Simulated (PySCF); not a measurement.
# 29Si chemical shifts

No relativistic terms, single conformer, gas phase, fast rotation and ring inversion assumed for equivalent nuclei. GFN2-xTB structure; shieldings: GIAO PBE0/pcSseg-1; PySCF.

Shieldings were converted by a linear fit to measured shifts: 29Si (scatter 8.9 ppm rms, 25.8 ppm with the 6 outliers that the fit left out vs TMS, solution or neat liquid). A few per cent of atoms miss by over 2 rms, more outside the fitted compound classes.

Q: Give the 29Si shifts of `O=C([SiH3])OCO[SiH3]`, `CCCP(C)(C)=N[SiH3]`, `N#C[SiH2][SiH2]CCCS`, `CNC(=O)/C=C/[SiH](C)C`, `O[Si@@]([SiH3])(O[SiH3])[SiH2][SiH3]`, `CC(=O)[C@H]1CCN([SiH3])C1`, `CC(C)(CN)C[SiH2]P`.

A: 
| compound | environment | δ (ppm) |
| --- | --- | --- |
| [O:1]=[C:2]([SiH3:3])[O:4][CH2:5][O:6][SiH3:7] | Si7: silicon bonded to O, 3 H | -33.7 |
| [O:1]=[C:2]([SiH3:3])[O:4][CH2:5][O:6][SiH3:7] | Si3: silicon bonded to C, 3 H | -76.4 |
| CCCP(C)(C)=N[SiH3] | silicon bonded to N, 3 H | -66.6 |
| [N:1]#[C:2][SiH2:3][SiH2:4][CH2:5][CH2:6][CH2:7][SH:8] | Si4: silicon bonded to C, Si, 2 H | -66.1 |
| [N:1]#[C:2][SiH2:3][SiH2:4][CH2:5][CH2:6][CH2:7][SH:8] | Si3: silicon bonded to C, Si, 2 H | -92.5 |
| CNC(=O)/C=C/[SiH](C)C | silicon bonded to 3 C, H | -29.5 |
| [OH:1][Si@@:2]([SiH3:3])([O:4][SiH3:5])[SiH2:6][SiH3:7] | Si2: silicon bonded to 2 O, 2 Si | 4.8 |
| [OH:1][Si@@:2]([SiH3:3])([O:4][SiH3:5])[SiH2:6][SiH3:7] | Si5: silicon bonded to O, 3 H | -44.8 |
| [OH:1][Si@@:2]([SiH3:3])([O:4][SiH3:5])[SiH2:6][SiH3:7] | Si3: silicon bonded to Si, 3 H | -101.4 |
| [OH:1][Si@@:2]([SiH3:3])([O:4][SiH3:5])[SiH2:6][SiH3:7] | Si7: silicon bonded to Si, 3 H | -105.7 |
| [OH:1][Si@@:2]([SiH3:3])([O:4][SiH3:5])[SiH2:6][SiH3:7] | Si6: silicon bonded to 2 Si, 2 H | -114.0 |
| CC(=O)[C@H]1CCN([SiH3])C1 | silicon bonded to N, 3 H | -55.0 |
| CC(C)(CN)C[SiH2]P | silicon bonded to C, P, 2 H | -54.9 |

Q: Match the shifts -28.2, -39.5, -50.7, -61.0 ppm to `C/N=C/[C@@H]1COCC[SiH2]1`, `C=C/C(C)=N\[C@@H]([SiH3])OC`, `C=C[SiH2]C(C)(Cl)Cl`, `C/N=C\C(=O)CC[SiH2]C`.

A: -28.2: C=C[SiH2]C(C)(Cl)Cl (silicon bonded to 2 C, 2 H); -39.5: C/N=C\C(=O)CC[SiH2]C (silicon bonded to 2 C, 2 H); -50.7: C/N=C/[C@@H]1COCC[SiH2]1 (silicon bonded to 2 C, 2 H, in a 6-membered ring); -61.0: C=C/C(C)=N\[C@@H]([SiH3])OC (silicon bonded to C, 3 H).

Run times: 11 timed runs behind this (PBE0/pcSseg-1 NMR shielding; inputs of 15 to 24 atoms) took 24 s to 3 min of wall time each (median 66 s), on one thread of various AMD EPYC, Arm Neoverse and Intel Xeon processors. The hosts were shared with other jobs, which can slow a run.
